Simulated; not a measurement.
Results of a calculation; reference values are marked as such.
All-electron atom: the europium ion Eu17+ in [Kr] 4d9 4f1 (not the ground configuration). Code: a radial shooting solver on a logarithmic mesh with Libxc functionals. Model: Dirac Kohn-Sham, PBE, spin-unpolarised, spherical densities, finite nucleus; open shells are shared between the two j in proportion to 2j + 1; Fermi nuclear charge, rms radius 5.1115 fm.

Unscreened Slater integrals over Kohn-Sham orbitals (hartree). Large and small components are both included. Empty in this configuration: 5s1/2.

integral           value
F0(4f7/2,4f7/2)   1.4467
F2(4f7/2,4f7/2)  0.74773
F4(4f7/2,4f7/2)  0.48329
F6(4f7/2,4f7/2)  0.35207
F0(4f7/2,4f5/2)   1.4502
F2(4f7/2,4f5/2)  0.74911
F4(4f7/2,4f5/2)  0.48407
G2(4f7/2,4f5/2)  0.74695
G4(4f7/2,4f5/2)  0.48274
G6(4f7/2,4f5/2)  0.35166
F0(4f7/2,4d5/2)   1.4578
F2(4f7/2,4d5/2)  0.73624
F4(4f7/2,4d5/2)  0.48062
G1(4f7/2,4d5/2)  0.83609
G3(4f7/2,4d5/2)  0.54915
G5(4f7/2,4d5/2)  0.39553
F0(4f7/2,4d3/2)   1.4669
F2(4f7/2,4d3/2)  0.74135
G3(4f7/2,4d3/2)  0.55381
G5(4f7/2,4d3/2)  0.39848
F0(4f7/2,5s1/2)  0.99388
G3(4f7/2,5s1/2)  0.13429
F0(4f5/2,4f5/2)   1.4538
F2(4f5/2,4f5/2)  0.75052
F4(4f5/2,4f5/2)  0.48489
F0(4f5/2,4d5/2)   1.4614
F2(4f5/2,4d5/2)  0.73708
F4(4f5/2,4d5/2)  0.48089
G1(4f5/2,4d5/2)  0.83468
G3(4f5/2,4d5/2)  0.54832
G5(4f5/2,4d5/2)  0.39495
F0(4f5/2,4d3/2)   1.4705
F2(4f5/2,4d3/2)  0.74229
G1(4f5/2,4d3/2)  0.84677
G3(4f5/2,4d3/2)  0.55488
F0(4f5/2,5s1/2)  0.99492
G3(4f5/2,5s1/2)  0.13319
F0(4d5/2,4d5/2)   1.4853
F2(4d5/2,4d5/2)  0.76187
F4(4d5/2,4d5/2)  0.51475
F0(4d5/2,4d3/2)   1.4945
F2(4d5/2,4d3/2)  0.76590
G2(4d5/2,4d3/2)  0.76419
G4(4d5/2,4d3/2)  0.51635
F0(4d5/2,5s1/2)   1.0019
G2(4d5/2,5s1/2)  0.11955
F0(4d3/2,4d3/2)   1.5040
F2(4d3/2,4d3/2)  0.77033
F0(4d3/2,5s1/2)   1.0045
G2(4d3/2,5s1/2)  0.11671
F0(5s1/2,5s1/2)  0.84014

Timing: the run behind this needed 0.12 s on one thread of Arm Neoverse V2. The host was shared with other jobs.
